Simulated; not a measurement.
`C[Si]1(C)CO1` + NH₃ → `C[Si]1(N)CO1` + CH₄ at 298.15 K and 1 bar (ligand exchange at the Si–C bond).

Gas-phase electronic energies from the program, PBE0-D4/def2-TZVP geometries. CCSD(T)/CBS is the MP2 limit (def2-TZVPP, def2-QZVPP) plus CCSD(T) − MP2 in def2-TZVPP, frozen cores. This one scheme is used for every species. Each species was taken in one conformer, which may not be the lowest.

| species | CCSD(T)/CBS energy (Eh) | H − E (kJ/mol) | S (J/(mol·K)) |
| --- | --- | --- | --- |
| `C[Si]1(C)CO1` | -483.23879 | 296.1 | 344.2 |
| NH₃ | -56.50880 | 100.5 | 192.4 |
| `C[Si]1(N)CO1` | -499.31155 | 268.3 | 344.5 |
| CH₄ | -40.46206 | 127.4 | 186.2 |

H − E and S are ideal-gas, rigid-rotor, harmonic terms from PBE0-D4/def2-TZVP, for one conformer and one mirror image of each species. 1 Eh = 2625.50 kJ/mol, R = 8.31446 J/(mol·K).

Task: By hand: ΔE, ΔH, ΔS and ΔG.

Result: ΔE = (-499.31155) + (-40.46206) − (-483.23879) − (-56.50880) = -0.02602 Eh = -68.3 kJ/mol. Δ(H − E) = 268.3 + 127.4 − 296.1 − 100.5 = -0.9, so ΔH = -69.2 kJ/mol. ΔS = 344.5 + 186.2 − 344.2 − 192.4 = -5.9 J/(mol·K). ΔG = -69.2 − 298.15 × (-5.9)/1000 = -67.4 kJ/mol.

Task: By hand: the equilibrium constant, and the temperature at which ΔG would vanish if ΔH and ΔS stayed fixed.

Result: log₁₀ K = −ΔG/(RT ln 10) = 11.8. ΔG = 0 at ΔH/ΔS = 11729 K, far beyond where these terms or the molecules hold.

The number of gas molecules stays the same, so ΔS is small and ΔH decides. A doubt of 5 kJ/mol in ΔE shifts log₁₀ K by 0.9 here. Other conformers and mirror images would add mixing entropy, several J/(mol·K) or more a flexible species. These are equilibria of isolated gas molecules and say nothing of rates. Largest T1 diagnostic: 0.012 (customary marks: 0.02 for closed shells, 0.045 for open ones).

Wall-clock times of runs on species here (4 to 13 atoms): PBE0-D4/def2-TZVPP single point (4 runs), 0.25 to 5.5 s each on 2 to 4 threads; PBE0-D4/def2-TZVP relaxation (4 runs), 0.85 to 59 s each on 2 to 4 threads; MP2/def2-QZVPP single point (2 runs), 24 to 46 s each on 4 threads; CCSD(T)/def2-TZVPP single point (4 runs), 0.55 s to 5.8 min each on 2 to 4 threads. They ran on various AMD EPYC and Arm Neoverse processors (where recorded). Some hosts were shared, and the program was a development build.
